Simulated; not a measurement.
The roentgenium ion Rg1.5+, 109.5 electrons, occupied as [Rn] 5f14 7s(up 0.5, down 0.5) 6d(up 4.5, down 4) (fractional occupations, a model configuration). Method: scalar-relativistic Kohn-Sham, r2SCAN, spin-polarised, spherical densities, finite nucleus; meta-GGA in the generalised Kohn-Sham scheme; Fermi nuclear charge, rms radius 6.05 fm (estimated from 0.836 A^(1/3) + 0.57 fm); computed with a radial shooting solver on a logarithmic mesh with Libxc functionals. Some entries of the table are withheld. Estimate them.

| orbital | occ. | eigenvalue (hartree) | <r^2> (bohr^2) | r(max) (bohr) |
|---|---|---|---|---|
| 1s down | 1 | -6897.263 | 0.0001452 | 0.005400 |
| 1s up | 1 | -6897.263 | 0.0001452 | 0.005400 |
| 2s up | 1 | -1399.686 | 0.002113 | 0.03491 |
| 2s down | 1 | -1399.685 | 0.002113 | 0.03491 |
| 2p up | 3 | -1058.624 | 0.002181 | 0.03223 |
| 2p down | 3 | -1058.623 | 0.002181 | 0.03223 |
| 3s up | 1 | -375.1032 | 0.01373 | 0.1009 |
| 3s down | 1 | -375.1030 | 0.01373 | 0.1009 |
| 3p up | 3 | -283.7962 | 0.01639 | 0.1092 |
| 3p down | 3 | -283.7960 | 0.01639 | 0.1092 |
| 3d up | 5 | -227.1023 | 0.01400 | 0.09053 |
| 3d down | 5 | -227.1017 | 0.01400 | 0.09054 |
| 4s up | 1 | -107.1258 | 0.06138 | 0.2238 |
| 4s down | 1 | -107.1251 | 0.06138 | 0.2238 |
| 4p up | 3 | -77.52006 | 0.07726 | 0.2496 |
| 4p down | 3 | -77.51965 | 0.07726 | 0.2496 |
| 4d up | 5 | -55.84974 | 0.08346 | 0.2524 |
| 4d down | 5 | -55.84914 | 0.08346 | 0.2524 |
| 4f up | 7 | -35.60383 | 0.07580 | 0.2133 |
| 4f down | 7 | -35.60316 | 0.07580 | 0.2133 |
| 5s up | 1 | -27.80330 | 0.2395 | 0.4478 |
| 5s down | 1 | -27.80124 | 0.2395 | 0.4478 |
| 5p up | 3 | -18.06026 | 0.3195 | 0.5112 |
| 5p down | 3 | -18.05860 | 0.3195 | 0.5113 |
| 5d up | 5 | -10.19834 | 0.4114 | 0.5623 |
| 5d down | 5 | -10.19695 | 0.4114 | 0.5623 |
| 6s up | 1 | -5.30551 | 1.015 | 0.8935 |
| 6s down | 1 | -5.30021 | 1.014 | 0.8932 |
| 5f up | 7 | (1) | 0.6205 | 0.6248 |
| 5f down | 7 | (2) | 0.6196 | 0.6248 |
| 6p up | 3 | -2.72342 | 1.606 | 1.085 |
| 6p down | 3 | -2.71218 | 1.602 | 1.085 |
| 7s up | 0.5 | -0.80882 | 6.053 | 2.062 |
| 6d up | 4.5 | -0.80880 | 3.394 | 1.419 |
| 7s down | 0.5 | -0.79763 | 6.115 | 2.068 |
| 6d down | 4 | -0.79480 | 3.412 | 1.418 |

Answer. 
(1) 5f up eigenvalue (hartree): -2.97163
(2) 5f down eigenvalue (hartree): -2.96918

Cost: the calculation behind this took 0.28 s on one thread (processor not recorded).
